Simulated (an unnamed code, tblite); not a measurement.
Forces on cis-[FeBr2(acac)2]- (C₁₀H₁₄Br₂FeO₄⁻) at its PBE-D4/def2-SVP geometry. Charge -1, multiplicity 6.

The xTB rows come from tblite. Single mean-field runs in def2-TZVP are fitted with def2-universal-jkfit. Another isomer (sextet) lies 0.08 eV lower at PBE0-D4/def2-TZVP; other spin states weren't run for this one.

GFN1-xTB (tblite), largest force 2.22 eV/Å:

```xyz
31
positions Å, forces eV/Å
Br   -3.534    1.204    1.627    0.075   -0.088   -0.004
Br   -2.136   -2.151    2.725    0.004    0.100   -0.056
C     0.239    1.780   -0.130   -1.129   -0.884    0.410
C     0.692    2.457   -1.418    0.145    0.194   -0.534
C     1.047    1.905    1.032    0.011    0.205    0.065
C     0.689    1.372    2.292   -1.220   -0.735   -0.263
C     1.591    1.633    3.489    0.364    0.028    0.504
C    -1.728   -1.543   -1.495   -0.191    0.490    1.353
C    -2.596   -1.793   -2.718   -0.385   -0.027   -0.491
C    -0.337   -1.785   -1.577   -0.016   -0.203   -0.061
C     0.548   -1.650   -0.474   -0.843    0.543    1.107
C     2.017   -2.011   -0.660    0.583   -0.085   -0.020
Fe   -1.622   -0.273    1.246   -1.133   -0.187    0.868
O    -0.848    1.140   -0.204    1.714    1.384   -0.222
O    -0.345    0.677    2.542    1.664    1.338    0.047
O    -2.354   -1.131   -0.469    0.625   -0.949   -1.809
O     0.228   -1.249    0.681    0.905   -0.940   -1.790
H     1.620    3.049   -1.301   -0.482   -0.315   -0.032
H     0.849    1.675   -2.191   -0.038    0.389    0.459
H    -0.122    3.112   -1.790    0.431   -0.320    0.270
H     1.969    2.500    0.963   -0.397   -0.275    0.022
H     2.459    2.278    3.249   -0.451   -0.328    0.105
H     1.952    0.661    3.882   -0.164    0.508   -0.276
H     0.995    2.101    4.299    0.290   -0.195   -0.486
H    -2.029   -2.192   -3.582   -0.278    0.205    0.455
H    -3.409   -2.500   -2.451    0.491    0.329   -0.110
H    -3.087   -0.841   -3.007    0.328   -0.484    0.145
H     0.070   -2.153   -2.530   -0.172    0.177    0.416
H     2.255   -2.374   -1.679   -0.150    0.196    0.523
H     2.298   -2.786    0.082   -0.217    0.382   -0.422
H     2.632   -1.115   -0.434   -0.364   -0.450   -0.174
```

GFN2-xTB (tblite), largest force 2.55 eV/Å:

```
Br 0.048 -0.029 -0.027
Br 0.031 0.041 -0.034
C -0.115 -0.205 0.284
C 0.191 0.117 -0.490
C -0.331 0.094 0.027
C -0.262 -0.185 -0.135
C 0.394 -0.016 0.413
C 0.028 0.140 0.319
C -0.301 0.037 -0.488
C -0.084 -0.162 0.293
C -0.342 0.120 0.066
C 0.536 -0.006 -0.065
Fe -2.008 -0.333 1.540
O 1.138 1.115 -0.290
O 1.393 1.302 0.192
O 0.415 -0.998 -1.581
O 0.775 -0.791 -1.179
H -0.546 -0.368 0.004
H -0.041 0.427 0.438
H 0.464 -0.350 0.276
H -0.542 -0.373 0.028
H -0.522 -0.370 0.083
H -0.175 0.546 -0.254
H 0.314 -0.230 -0.512
H -0.282 0.234 0.535
H 0.514 0.371 -0.120
H 0.311 -0.527 0.143
H -0.232 0.240 0.567
H -0.210 0.226 0.583
H -0.221 0.416 -0.448
H -0.339 -0.485 -0.171
```

PBE-D4/def2-TZVP (unnamed code), largest force 0.32 eV/Å:

```
Br -0.049 0.022 0.007
Br -0.013 -0.033 0.041
C 0.140 0.027 0.123
C -0.009 0.055 -0.186
C -0.042 0.017 0.031
C 0.130 0.108 -0.178
C 0.061 -0.011 0.193
C 0.222 -0.056 -0.086
C -0.169 -0.005 -0.113
C -0.035 -0.025 0.028
C -0.082 -0.021 -0.168
C 0.189 -0.030 0.052
Fe 0.109 0.021 -0.085
O 0.108 0.126 -0.013
O 0.039 0.035 -0.009
O 0.025 -0.024 -0.043
O 0.066 -0.095 -0.120
H -0.237 -0.160 -0.001
H -0.019 0.192 0.204
H 0.214 -0.153 0.115
H -0.268 -0.175 0.023
H -0.236 -0.164 0.032
H -0.081 0.247 -0.120
H 0.152 -0.101 -0.220
H -0.123 0.104 0.245
H 0.225 0.167 -0.067
H 0.145 -0.239 0.067
H -0.121 0.108 0.276
H -0.089 0.097 0.256
H -0.089 0.189 -0.206
H -0.161 -0.222 -0.080
```

Wall-clock times with 31 atoms in the input: PBE-D4/def2-TZVP single point in the unnamed code, 7 s on one NVIDIA H100 GPU, with 2 threads of AMD EPYC 7R13. The times give a sense of scale. The hosts and some GPUs were shared with other jobs. The unnamed code was a development build.
